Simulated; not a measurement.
Geometry (Å), basis def2-TZVPD:
```xyz
6

Al     0.00015    -0.10214     0.06835
C     -0.00216     1.48734    -0.99529
H     -0.73085     2.18583    -0.57909
H     -0.27444     1.22291    -2.01904
H      0.99752     1.92570    -0.97157
F      0.00209    -1.43674     0.96143
```

Output of a run of the program:

```
WARN dft: RAYON_NUM_THREADS=1 ignored (pool sized by the plan → 1); use --threads N
Functional definition: wB97M-V
integrals: 0.07 GiB planned
797 factors; their error is unknown
integrals: 0.11 GiB planned
286 factors; integrals over basis functions are off by at most 2.1e-5 eV
mean field: 0.92 GiB planned
mean field evaluation 1: about -10377.6163 eV, gradient 5.8e1 eV
mean field evaluation 2: about -10358.0682 eV, gradient 9.7e1 eV
mean field evaluation 4: about -10387.9755 eV, gradient 2.9e0 eV
mean field evaluation 8: about -10388.0229 eV, gradient 8.9e-2 eV
mean field evaluation 16: about -10388.0241 eV, gradient 3.8e-4 eV
mean field -10388.02406025 eV, -381.7528429586 hartree, gradient 4.1e-5 eV, S^2 2.003019; 0 other end points of the search recorded, 0 dependent functions left out
reference -10388.02412188 eV, -381.7528452236 hartree; 16, 14 occupied and 131, 133 virtual orbitals, 797 factors
Total energy: -10388.02412188 eV, -381.7528452236 hartree
```

Task: Write an input that produces this run.

Result: Several could match; the one computed here: 
Input:
```yaml
crystal:
  periodic: [false, false, false]
  atoms:
    - {symbol: Al, position_ang: [0.00014859, -0.10214327, 0.06835206]}
    - {symbol: C, position_ang: [-0.00216366, 1.48733853, -0.99529469]}
    - {symbol: H, position_ang: [-0.73084970, 2.18583221, -0.57908772]}
    - {symbol: H, position_ang: [-0.27443525, 1.22291216, -2.01903874]}
    - {symbol: H, position_ang: [0.99752483, 1.92570497, -0.97157135]}
    - {symbol: F, position_ang: [0.00209004, -1.43673534, 0.96143213]}
basis:
  gaussian:
    orbitals: def2-TZVPD
hamiltonian:
  xc: {name: wB97M-V}
total_charge: 1
magnetization: {spin_polarized: true, initial_magnetization: 2}
```
